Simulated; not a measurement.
Consider the hydrogenolysis of a Zn–O bond: `FC(F)[O][ZnH]` + H₂ → `[ZnH2]` + `OC(F)F`.

Program: an electronic-structure code. Geometries: PBE0-D4/def2-TZVP. ΔE: electronic, gas phase. CCSD(T)/CBS adds triple-zeta CCSD(T) − MP2 to the extrapolated MP2 energy (def2 sets, frozen cores). This one scheme is used for every species. DFT in def2-TZVPP. HSE06 is defined as in plane-wave codes. Scalar relativity is left out up to krypton. One conformer a species, not always the lowest.

`FC(F)[O][ZnH]`:

```xyz
7

F    -0.442    1.344   -0.882
C     0.221    0.142   -0.965
F    -0.776   -0.778   -1.204
O     0.872   -0.130    0.144
Zn   -0.048   -0.294    1.699
H     0.863    0.175   -1.850
H    -0.690   -0.459    3.058
```

H₂:

Cartesian coordinates in Å:
```
H 0.120 -0.013 0.353
H -0.120 0.013 -0.353
```

`[ZnH2]`:

Z-matrix (Å, degrees):
```
Zn
H 1 1.544
H 1 1.544 2 180.0
```

`OC(F)F`:

Z-matrix (Å, degrees):
```
C
F 1 1.355
F 1 1.355 2 105.7
O 1 1.346 2 111.4 3 -121.2
H 1 1.091 2 109.4 3 117.7
H 4 0.966 1 108.8 2 58.9
```

CCSD(T)/CBS gives +63.4 kJ/mol.

Task: Another level gave +54.0 kJ/mol. Which?
A. HSE06/def2-TZVPP
B. CCSD(T)/def2-TZVPP
C. ωB97M-V/def2-TZVPP
D. MP2/def2-TZVPP

Result: C. ωB97M-V 54.0, HSE06 47.2, CCSD(T)/def2-TZVPP 59.1, MP2/def2-TZVPP 65.7 kJ/mol.

Largest T1 diagnostic among the species: 0.016.

From BLYP to BHLYP (50 % exact exchange), in def2-TZVPP and without D4, ΔE moves by −5.4 kJ/mol. At CCSD(T), def2-SVP lies +3.4 kJ/mol from the extrapolated value and def2-TZVPP −4.3 kJ/mol.

Wall-clock times of runs on species here (2 to 7 atoms): CCSD(T)/def2-SVP single point (2 runs), 0.1 to 1.4 s each on 2 threads; B97M-V/def2-TZVPP single point (4 runs), 0.15 to 12 s each on 2 to 4 threads; PBE0-D4/def2-TZVP relaxation (4 runs), 0.15 to 49 s each on 2 to 4 threads; PBE0-D4/def2-TZVP vibrational analysis (4 runs), 0.15 s to 2.5 min each on 2 to 4 threads. The processor was Arm Neoverse N1 (where recorded). Some hosts were shared, and the program was a development build.
